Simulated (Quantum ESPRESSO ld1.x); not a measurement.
Values are calculated unless marked as measured or tabulated.
U39+, configuration [Kr] 4d10 4f7. Level of theory: scalar-relativistic Kohn-Sham, LDA (Slater exchange, Perdew-Zunger correlation), spin-polarised, spherical densities, point nucleus; open shells are filled with parallel spins first (ld1.x of Quantum ESPRESSO 7.5).

Unscreened Slater integrals over Kohn-Sham orbitals (hartree). They are taken over the spin-up orbitals.

F0(4f,4f): 2.8826
F2(4f,4f): 1.5327
F4(4f,4f): 1.0016
F6(4f,4f): 0.73333
F0(4f,4d): 2.7579
F2(4f,4d): 1.3763
F4(4f,4d): 0.89420
G1(4f,4d): 1.4299
G3(4f,4d): 0.98082
G5(4f,4d): 0.71893
F0(4f,4p): 2.7753
F2(4f,4p): 1.4043
G2(4f,4p): 1.1294
G4(4f,4p): 0.82471
F0(4f,4s): 2.8702
G3(4f,4s): 1.0311
F0(4d,4d): 2.6923
F2(4d,4d): 1.3729
F4(4d,4d): 0.93242
F0(4d,4p): 2.7052
F2(4d,4p): 1.3874
G1(4d,4p): 1.7357
G3(4d,4p): 1.1070
F0(4d,4s): 2.7848
G2(4d,4s): 1.3887
F0(4p,4p): 2.7250
F2(4p,4p): 1.4197
F0(4p,4s): 2.8044
G1(4p,4s): 1.8786
F0(4s,4s): 2.8950

Derived for the open shells (J is the average intra-shell exchange parameter used in DFT+U). 4f: F4/F2 = 0.654, F6/F2 = 0.478, J = (286 F2 + 195 F4 + 250 F6)/6435 = 0.1270 hartree.

Timing: the run behind this took 0.8 s on one thread (processor not recorded).
